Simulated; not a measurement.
Po LVII, configuration [Ar] 3d10. Method: Dirac Kohn-Sham, LDA (Slater exchange, Perdew-Wang correlation), spin-unpolarised, spherical densities, finite nucleus; Fermi nuclear charge, rms radius 5.5628 fm; computed with a radial shooting solver on a logarithmic mesh with Libxc functionals.

Normalised radial functions P(r) = r R(r) (large component), r in bohr:

r,2p3/2,3d3/2,3d5/2
0.0007413,0.0093,0.0001,0.0000
0.00092,0.0139,0.0002,0.0000
0.001151,0.0211,0.0002,0.0001
0.001429,0.0315,0.0004,0.0001
0.001773,0.0469,0.0006,0.0002
0.0022,0.0695,0.0010,0.0004
0.002731,0.1025,0.0017,0.0007
0.003389,0.1505,0.0028,0.0014
0.00424,0.2226,0.0048,0.0026
0.005263,0.3220,0.0081,0.0047
0.006531,0.4610,0.0137,0.0086
0.008106,0.6519,0.0231,0.0155
0.01006,0.9077,0.0390,0.0278
0.01249,1.2402,0.0655,0.0491
0.01562,1.6719,0.1110,0.0873
0.01939,2.1650,0.1824,0.1490
0.02406,2.7046,0.2944,0.2485
0.02986,3.2324,0.4640,0.4029
0.03706,3.6586,0.7089,0.6313
0.046,3.8733,1.0415,0.9487
0.05755,3.7673,1.4743,1.3714
0.07142,3.3089,1.9382,1.8371
0.08864,2.5668,2.3662,2.2828
0.11,1.7100,2.6396,2.5908
0.1365,0.9455,2.6393,2.6355
0.1708,0.4016,2.2925,2.3318
0.212,0.1320,1.6952,1.7570
0.2631,0.0306,1.0247,1.0839
0.3266,0.0046,0.4820,0.5216
0.4053,0.0004,0.1659,0.1842
0.503,0.0000,0.0387,0.0442

2p3/2: eigenvalue -16921.2 eV, 0 radial nodes, <r> = 0.0619 bohr, 90 % of the charge inside 0.100 bohr. 3d3/2: eigenvalue -5836.8 eV, 0 radial nodes, <r> = 0.147 bohr, 90 % of the charge inside 0.227 bohr. 3d5/2: eigenvalue -5711.1 eV, 0 radial nodes, <r> = 0.152 bohr, 90 % of the charge inside 0.233 bohr.

Timing: the calculation behind this needed 0.07 s of wall time on one thread (processor not recorded).
